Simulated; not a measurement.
Species: SiF2, charge 0, singlet. SiF2 (SMILES F[Si]F).
B3LYP-D3(BJ)/def2-TZVP minimum from the program:
```xyz
3

Si     0.0153     0.0127     0.5768
F      1.0240    -0.6902    -0.4611
F     -1.0478     0.6704    -0.4362
```

Total energies in cc-pV(T+d)Z, 18 correlated electrons, 7 frozen orbitals. Open shells are spin-unrestricted; no spin-orbit coupling. Correlated methods leave the cores frozen. No relativity. The restricted determinant of SiF2 is stable towards broken spin symmetry.

```csv
method,program,energy (Eh),minus CCSDT(Q) (mEh)
HF,unnamed code,-488.00217,629.22
MP2,unnamed code,-488.60384,27.56
CCSD,unnamed code,-488.61113,20.27
CCSD(T),unnamed code,-488.63028,1.12
CCSDT(Q),unnamed code,-488.63139,0.00
```

Rough core times of the program's runs on a shared machine: CCSD(T) under 20 s, CCSDT(Q) 9 min.
